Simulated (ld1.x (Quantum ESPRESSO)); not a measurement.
## Pseudopotential generation for europium: TM, Wu–Cohen, scalar-relativistic.

| Property | Result |
| --- | --- |
| Element | Eu |
| Generator | ld1.x (Quantum ESPRESSO) 7.5 |
| Type | norm-conserving Troullier–Martins (Kleinman–Bylander form) |
| Functional | Wu–Cohen |
| Relativity | scalar-relativistic |
| Frozen core | [Kr] 4d10 |
| Valence charge | 17 |
| Reference configuration | 4f6 5s2 5p6 5d1 6s2 6p0 |
| Partial waves | 5p (bound): rc 2.45 bohr; 5d (bound): rc 0.80 bohr; 4f (bound): rc 1.05 bohr; 5s (bound): rc 1.45 bohr |
| Local potential | the s channel |
| Core correction | none |

Occupied shells without a wave of their own: 6s. They enter only through the test configuration that unscreens the potential.

Does the generator finish with these settings?

No. ld1.x (Quantum ESPRESSO) 7.5 stopped with "run_pseudo: Errors in PS-KS equation": the pseudo-atom solver did not find the valence states with the expected number of nodes, which is the usual sign of a ghost state. The 5d radius of 0.80 bohr lies inside the outermost node of the all-electron wave at 0.81 bohr. Before that it printed "Warning: n=3, l=2 expected 0 nodes, found 1".

Cost: the calculation behind this lasted 0.78 s of wall time on one thread (processor not recorded).
